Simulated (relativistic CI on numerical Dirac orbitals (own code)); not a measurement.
## Forbidden lines of Sg69+

Calculated at this level of theory: Dirac-Coulomb-Breit CI, separate exchange-only KLI orbitals for each configuration, model QED, unscaled Slater integrals (own radial code, finite nucleus).

Configuration list (outside the closed core [Ar] 3d10): 4s2 4p6 4d, 4s2 4p6 4f, 4s2 4p5 4d2, 4s2 4p5 4d 4f, 4s 4p6 4d2, 4s 4p6 4d 4f, 4s2 4p6 5s, 4s2 4p6 5p, 4s2 4p6 5d, 4s2 4p5 4d 5s, 4s2 4p6 5f, 4p6 4d2 4f, 4s2 4p6 5g, 4s 4p6 4f 5s, 4s2 4p5 4d 5p, 4s2 4p5 4d 5d, 4s 4p6 4d 5s, 4p6 4d3, 4p5 4d4, 4p5 4d3 4f, 4p6 4d 4f2, 4p6 4f3, 4p5 4d2 4f2, 4p5 4d 4f3, 4p6 4f2 5s, 4s 4p6 4f2, 4s 4p5 4f3, 4s 4p6 4f 5p, 4s 4p5 4f2 5p, 4p6 4f2 5p. Double excitations out of closed p, d and f shells are left out; levels of such configurations are missing from the list, as are those of other unlisted configurations, and high levels can miss mixing partners. These lack a partner that the ground configuration has and come out too high: 4s2 4p5 4d 5s, 4s2 4p5 4d 5p, 4s2 4p5 4d 5d, 4s2 4p6 5d, 4s2 4p6 5f.

```
λ vac (Å)                      Lower                        Upper  Type   A (s⁻¹)  log gf
   8.6596    4s2 4p5 4d2 4D°_3/2 [3]  4s2 4p5 4d 5s 2F°_7/2 [199]    E2  2.37e+09   -3.67
   8.6695    4s2 4p5 4d2 4D°_5/2 [8]  4s2 4p5 4d 5s 4F°_9/2 [235]    E2  3.44e+09   -3.41
   8.6990    4s2 4p5 4d2 4G°_9/2 [9]  4s2 4p5 4d 5s 4F°_9/2 [235]    E2  6.23e+09   -3.15
   8.6992    4s2 4p5 4d2 4F°_5/2 [5]  4s2 4p5 4d 5s 2F°_7/2 [199]    E2  5.67e+09   -3.29
   8.7009      4s2 4p6 4d 2D_3/2 [1]      4s2 4p6 5s 2S_1/2 [141]    E2  3.47e+10   -3.10
   8.7076    4s2 4p5 4d2 2G°_7/2 [6]  4s2 4p5 4d 5s 2F°_7/2 [199]    E2  1.01e+10   -3.04
   8.7110   4s2 4p5 4d2 4F°_7/2 [10]  4s2 4p5 4d 5s 4F°_9/2 [235]    E2  6.32e+09   -3.14
   8.7370   4s2 4p5 4d2 4P°_5/2 [12]  4s2 4p5 4d 5s 4F°_9/2 [235]    E2  2.39e+09   -3.56
   8.7458  4s2 4p5 4d2 2H°_11/2 [13]  4s2 4p5 4d 5s 4F°_9/2 [235]    E2  4.98e+09   -3.24
   8.8026    4s2 4p5 4d2 2P°_3/2 [7]  4s2 4p5 4d 5s 2F°_7/2 [199]    E2  3.34e+09   -3.51
   9.4815    4s2 4p5 4d2 4G°_9/2 [9]  4s2 4p5 4d 5s 2F°_7/2 [199]    E2  4.47e+09   -3.32
   9.5266  4s2 4p5 4d2 4G°_11/2 [25]  4s2 4p5 4d 5s 4F°_9/2 [235]    E2  1.23e+10   -2.77
   9.5347      4s2 4p6 4d 2D_5/2 [2]      4s2 4p6 5s 2S_1/2 [141]    E2  2.51e+10   -3.16
   9.5372  4s2 4p5 4d2 2H°_11/2 [13]  4s2 4p5 4d 5s 2F°_7/2 [199]    E2  1.37e+10   -2.83
   9.5450   4s2 4p5 4d2 2G°_7/2 [14]  4s2 4p5 4d 5s 2F°_7/2 [199]    E2  3.39e+09   -3.43
   9.5871   4s2 4p5 4d2 4F°_9/2 [27]  4s2 4p5 4d 5s 4F°_9/2 [235]    E2  2.48e+09   -3.47
   9.6235   4s2 4p5 4d2 2F°_7/2 [28]  4s2 4p5 4d 5s 4F°_9/2 [235]    E2  1.79e+09   -3.61
   9.6373   4s2 4p5 4d2 2G°_9/2 [19]  4s2 4p5 4d 5s 2F°_7/2 [199]    E2  3.39e+09   -3.42
   18.528  4s2 4p5 4d2 2H°_11/2 [13]    4s2 4p5 4d2 2H°_9/2 [115]    M1  1.45e+09   -3.13
   18.590    4s2 4p5 4d2 4G°_9/2 [9]    4s2 4p5 4d2 4G°_7/2 [111]    M1  1.17e+09   -3.31
```

Terms are leading LS components. Brackets give the number of a level in order of energy, since labels repeat. The list gives strong lines, with weight on those to low levels, among the lowest 400 of 8280 levels, so that lines to higher ones, which can be the strongest, are missing. Levels whose partners in the same complex of configurations lie outside the list can be far off, and so can their lines. Rates are taken at the computed energies, electric ones in the length gauge.

At this charge energies of transitions that change n are usually good to better than 1 %, and those within a shell (Δn = 0) to a few per cent.

LS names give the leading component of a level, which can be under half, so a name can repeat, a term be missing and a line seem to break the LS rules.

The run behind this took 15 s on one thread of Intel Xeon 6975P-C (Granite Rapids). The host was shared with other jobs.
